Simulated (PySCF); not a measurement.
Method: PBE-D3(BJ)/def2-TZVP // BP86-D3(BJ)/def2-SVP (PySCF). Gas-phase values, no solvent. One relaxed conformer stands for a flexible species; it need not be the lowest. 

Reference species: [Hf(Cl)3(OCH3)] (neutral, multiplicity 1).

```
Quantity                                                        Value
------------------------------------------------------------  -------
HOMO–LUMO gap                                                 5.40 eV
coordination number                                                 4
mean distance from the central atom to its bonded neighbours  2.243 Å
charge on the central atom (Mulliken)                          1.16 e
```

Changed species: [Hf(Cl)4] (0 of 4 Cl replaced by OCH3; the reference has 1 of 4 Cl replaced by OCH3).

Q: Predict the effect on the HOMO–LUMO gap, coordination number, mean distance from the central atom to its bonded neighbours and charge on the central atom (Mulliken).

A: the HOMO–LUMO gap falls by 0.14 eV, to 5.26 eV; the coordination number is nearly the same; the mean distance from the central atom to its bonded neighbours rises by 0.095 Å, to 2.338 Å; the charge on the central atom (Mulliken) drops by 0.07 e, to 1.09 e.
